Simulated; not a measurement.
Values are calculated unless marked as measured or tabulated.
The mean radii <r> (bohr) of the occupied orbitals of an atom or ion are listed with their occupations. Code: a radial shooting solver on a logarithmic mesh with Libxc functionals. Model: scalar-relativistic Kohn-Sham, PBE, spin-unpolarised, spherical densities, point nucleus.

| orbital | occ. | <r> |
|---|---|---|
| 1s | 2 | 0.01385 |
| 2s | 2 | 0.05794 |
| 2p | 6 | 0.05378 |
| 3s | 2 | 0.1445 |
| 3p | 6 | 0.1466 |
| 3d | 5 | 0.1315 |

Name the element and its charge.

Answer. Z = 91, protactinium, charge +68: Pa68+ in [Ar] 3d5. The 1s radius gives Z: for a bare nucleus <r> = (2 gamma + 1)/(2Z) with gamma = sqrt(1 - (Z/c)^2), 0.01371 bohr for Z = 91, and screening makes it slightly larger (0.01385 here). The occupations add up to 23, and the charge is Z minus that.

The run behind this took 0.08 s of wall time on one thread (processor not recorded).
